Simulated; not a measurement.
`[CH3][Sn]([OH])([OH])[F]` + H₂ → `[CH3][SnH]([OH])[F]` + H₂O at 298.15 K and 1 bar (hydrogenolysis of the Sn–O bond).

Program: an electronic-structure code. Geometries: PBE0-D4/def2-TZVP. ΔE: electronic, gas phase. CCSD(T)/CBS adds triple-zeta CCSD(T) − MP2 to the extrapolated MP2 energy (def2 sets, frozen cores). This one scheme is used for every species. Elements past krypton have def2 core potentials. For Sn outer-core shells are correlated without core-valence functions, which leaves a few kJ/mol of doubt a bond. One conformer a species, not always the lowest.

| species | CCSD(T)/CBS energy (Eh) | H − E (kJ/mol) | S (J/(mol·K)) |
| --- | --- | --- | --- |
| `[CH3][Sn]([OH])([OH])[F]` | -505.32137 | 195.3 | 394.9 |
| H₂ | -1.17544 | 35.1 | 130.4 |
| `[CH3][SnH]([OH])[F]` | -430.11060 | 173.6 | 359.8 |
| H₂O | -76.37941 | 66.4 | 188.7 |

H − E and S are ideal-gas, rigid-rotor, harmonic terms from PBE0-D4/def2-TZVP, for one conformer and one mirror image of each species. The MP2-based limit puts H₂ 0.8 mEh under its directly extrapolated value; such offsets cancel only in part. 1 Eh = 2625.50 kJ/mol, R = 8.31446 J/(mol·K).

Problem. By hand: ΔE, ΔH, ΔS and ΔG.

Solution. ΔE = (-430.11060) + (-76.37941) − (-505.32137) − (-1.17544) = 0.00680 Eh = 17.9 kJ/mol. Δ(H − E) = 173.6 + 66.4 − 195.3 − 35.1 = 9.6, so ΔH = 27.5 kJ/mol. ΔS = 359.8 + 188.7 − 394.9 − 130.4 = 23.2 J/(mol·K). ΔG = 27.5 − 298.15 × (23.2)/1000 = 20.6 kJ/mol.

Problem. By hand: the equilibrium constant, and the temperature at which ΔG would vanish if ΔH and ΔS stayed fixed.

Solution. log₁₀ K = −ΔG/(RT ln 10) = -3.6. ΔG = 0 at ΔH/ΔS = 1185 K.

ΔH outweighs TΔS. A doubt of 5 kJ/mol in ΔE shifts log₁₀ K by 0.9 here. Other conformers and mirror images would add mixing entropy, several J/(mol·K) or more a flexible species. Modes under 60 cm⁻¹, often nearly free rotors, make the harmonic entropy too high. These are equilibria of isolated gas molecules and say nothing of rates. Largest T1 diagnostic: 0.014 (customary marks: 0.02 for closed shells, 0.045 for open ones).

Wall-clock times of runs on species here (2 to 10 atoms): PBE0-D4/def2-TZVP relaxation (4 runs), 0.15 to 33 s each; PBE0-D4/def2-TZVP vibrational analysis (4 runs), 0.15 s to 2.8 min each. They ran on 2 to 4 threads of Arm Neoverse V1 (where recorded). Some hosts were shared, and the program was a development build.
